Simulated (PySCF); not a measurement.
Method used: delta-SCF UKS SCAN, pcX-2 on the ionised atom, pcseg-1 elsewhere, spin-free X2C in PySCF. Geometries: PBE0-D3(BJ)/def2-SVP; isolated species, one conformer each. Values against the vacuum level.

Problem. Rank by computed C 1s binding energy, lowest first.
A. C4 in `[BH2-:1]1[O:2][CH:3]=[CH:4][CH:5]=[O+:6]1`
B. C1 in `[CH3:1][C@@H:2]([Cl:3])[C:4]#[O+:5]`
C. C3 in `[CH3:1][C:2]#[C:3][B:4]([OH:5])[OH:6]`
D. C2 in `[F:1]/[C:2]([Cl:3])=[CH:4]\[S-:5]`
E. C1 in `[CH3:1][CH2:2][O:3][GeH2:4][NH:5][SiH3:6]`

Solution. D (288.14 eV), C (289.73 eV), E (290.47 eV), A (290.99 eV), B (297.16 eV).

From the lowest up, the atoms are bonded to: F, Cl and C (double bond) in a species of charge -1 (288.14); C (triple bond) and B (289.73); C and 3 H (290.47); 2 C and H (290.99); C and 3 H in a species of charge +1 (297.16).

Problem. Rank by computed O 1s binding energy, lowest first.
A. Oxygen in `CC#CB(O)O`
B. Oxygen in `C[C@@H](Cl)C#[O+]`
C. Oxygen in `CC[O][GeH2][NH][SiH3]`

Solution. C (537.15 eV), A (539.01 eV), B (548.64 eV).

From the lowest up, the atoms are bonded to: C and Ge (537.15); H and B (539.01); C (triple bond) in a species of charge +1 (548.64).

The basis sets have no added diffuse functions, a weakness for anions.

Time and hardware: 5 timed runs behind this (inputs of 6 to 17 atoms) took 25 to 63 s of wall time each (median 36 s), on one thread of Arm Neoverse V1 (where recorded). Some hosts were shared, so the times are rough.
